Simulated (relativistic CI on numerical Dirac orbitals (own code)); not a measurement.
# Db⁸³⁺: computed level list

Method of calculation: Dirac-Coulomb-Breit CI, KLI orbitals optimised for each configuration, model QED (radiative potential, 1s self-energy scaled to tabulated hydrogen-like ionisation energies), unscaled Slater integrals (own radial code, finite nucleus).

CI space (outside the closed core [Ne]): 3s²3p⁶3d⁴, 3s²3p⁵3d⁵, 3s²3p⁴3d⁶, 3s3p⁶3d⁵, 3p⁶3d⁶, 3s3p⁵3d⁶, 3s²3p⁶3d³4s, 3s²3p⁶3d³4p, 3s²3p⁶3d³4d, 3s²3p⁵3d⁴4s, 3s²3p⁶3d³4f, 3s²3p⁶3d²4s², 3s²3p⁶3d²4s4p, 3s²3p⁶3d²4s4d, 3s²3p⁶3d³5s, 3s²3p⁶3d²4p². Levels of other configurations are missing.

The lowest level is 3s²3p⁶3d⁴ ³P0, with 62 % of that term; Hund's rules for 3s²3p⁶3d⁴ give ⁵D with J = 0, of which the calculation keeps J, while another term leads.

```
No.  Configuration  Term  J   E (eV)   %   jj configuration (%)
  1      3s²3p⁶3d⁴    ³P  0     0.00  62          3d3/2^4 (100)
  2      3s²3p⁶3d⁴    ⁵D  1   360.69  51    3d3/2^3 3d5/2 (100)
  3      3s²3p⁶3d⁴    ¹G  4   376.16  28    3d3/2^3 3d5/2 (100)
  4      3s²3p⁶3d⁴    ¹D  2   385.74  22     3d3/2^3 3d5/2 (99)
  5      3s²3p⁶3d⁴    ³F  3   390.16  33    3d3/2^3 3d5/2 (100)
  6      3s²3p⁶3d⁴    ⁵D  2   733.04  63  3d3/2^2 3d5/2^2 (100)
  7      3s²3p⁶3d⁴    ⁵D  0   735.12  68  3d3/2^2 3d5/2^2 (100)
  8      3s²3p⁶3d⁴    ³H  4   737.10  41  3d3/2^2 3d5/2^2 (100)
  9      3s²3p⁶3d⁴    ⁵D  3   741.94  46   3d3/2^2 3d5/2^2 (99)
 10      3s²3p⁶3d⁴    ³H  5   743.56  65  3d3/2^2 3d5/2^2 (100)
 11      3s²3p⁶3d⁴    ¹I  6   746.07  58  3d3/2^2 3d5/2^2 (100)
 12      3s²3p⁶3d⁴    ³D  1   757.38  48  3d3/2^2 3d5/2^2 (100)
 13      3s²3p⁶3d⁴    ³F  3   757.88  44  3d3/2^2 3d5/2^2 (100)
 14      3s²3p⁶3d⁴    ³G  4   758.73  48  3d3/2^2 3d5/2^2 (100)
 15      3s²3p⁶3d⁴    ³F  2   763.53  34  3d3/2^2 3d5/2^2 (100)
 16      3s²3p⁶3d⁴    ³F  2   784.44  57  3d3/2^2 3d5/2^2 (100)
 17      3s²3p⁶3d⁴    ³F  4   792.31  64  3d3/2^2 3d5/2^2 (100)
 18      3s²3p⁶3d⁴    ¹D  2   816.45  57   3d3/2^2 3d5/2^2 (99)
 19      3s²3p⁶3d⁴    ¹S  0   846.99  64   3d3/2^2 3d5/2^2 (99)
 20     3p⁵3d⁵(2D)   ³F°  4   854.31  31     3p3/2^3 3d5/2 (99)
 21     3p⁵3d⁵(2D)   ³P°  2   863.54  24     3p3/2^3 3d5/2 (99)
 22     3p⁵3d⁵(2D)   ³D°  3   879.60  30     3p3/2^3 3d5/2 (99)
 23     3p⁵3d⁵(2F)   ³D°  1   926.49  32    3p3/2^3 3d5/2 (100)
 24      3s²3p⁶3d⁴    ⁵D  4  1111.36  45    3d3/2 3d5/2^3 (100)
 25      3s²3p⁶3d⁴    ⁵D  3  1113.89  41    3d3/2 3d5/2^3 (100)
 26      3s²3p⁶3d⁴    ³H  6  1120.63  58    3d3/2 3d5/2^3 (100)
 27      3s²3p⁶3d⁴    ³G  5  1121.80  65    3d3/2 3d5/2^3 (100)
 28      3s²3p⁶3d⁴    ³D  1  1122.80  38    3d3/2 3d5/2^3 (100)
 29      3s²3p⁶3d⁴    ³F  2  1136.77  45    3d3/2 3d5/2^3 (100)
 30      3s²3p⁶3d⁴    ³D  3  1138.90  37    3d3/2 3d5/2^3 (100)
```

Energies count from the lowest computed level; ° marks odd parity. Percentages are summed over parent terms; the parents shown are those of the largest component, closed shells are left out there. Filled j subshells are mostly left out of the jj labels.

The mean weight of the leading LS term, summed over parents, in these 30 levels is 47 %, and that of the leading jj configuration (from the same eigenvectors) 100 %, so jj coupling describes them better and the LS labels are nominal.

At this charge energies of transitions that change n are usually good to better than 1 %, and those within a shell (Δn = 0) to a few per cent.

LS names give the leading component of a level, which can be under half, so a name can repeat, a term be missing and a line seem to break the LS rules.

Timing: the calculation behind this took 1.6 s of wall time on one thread (processor not recorded).
